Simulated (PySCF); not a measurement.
**Dipole response of Mt⁶⁷⁺ (meitnerium, charge +67)**

[Kr] 4d6, high-spin 5D determinant. All numbers are calculated (PySCF 2.14, the spin-free X2C one-electron Hamiltonian (Gaussian nucleus), in an uncontracted even-tempered set (17 s from 12 bohr⁻², ratio 2.5; 14 p from 15 bohr⁻², ratio 2.5; 8 d from 15 bohr⁻², ratio 2.5; 4 f from 67 bohr⁻², ratio 2.7; 3 g from 100 bohr⁻², ratio 2.7)). Coupled (time-dependent) response in atomic units; α is the mean over directions.

```tsv
method	mean α (bohr³)	α xx, yy, zz	C₆ (like pair)	S(−4)
PBE0	0.004245	0.003993, 0.003993, 0.004750	0.0005115	5.344e-06
```

S(−4) is the Cauchy moment in α(ω) = α(0) + S(−4) ω² + …

Spin-orbit coupling is absent.

α(iu) at PBE0:

```csv
u (hartree),α(iu) (bohr³)
0,0.004245
4.00,0.004162
8.00,0.003938
16.0,0.003298
24.0,0.002686
32.0,0.002211
40.0,0.001858
60.0,0.001308
80.0,0.001001
120,0.0006719
200,0.0003894
```

A single London oscillator, α(iu) = α/(1 + u²/ω²), gives C₆ = (3/4) ω α². Matching the computed C₆ needs ω = 4 × 0.0005115 / (3 × 0.004245²) = 37.8 hartree.

For an ion, C₆ is the dispersion term alone; charge-induced terms of lower order in 1/R come first.

The components differ because the open shell of this determinant is not spherical; for a pure term their mean is the scalar polarisability.

Spin-orbit coupling is strong in this species (close to jj coupling), so the high-spin LS determinant is a model state, not a physical level.
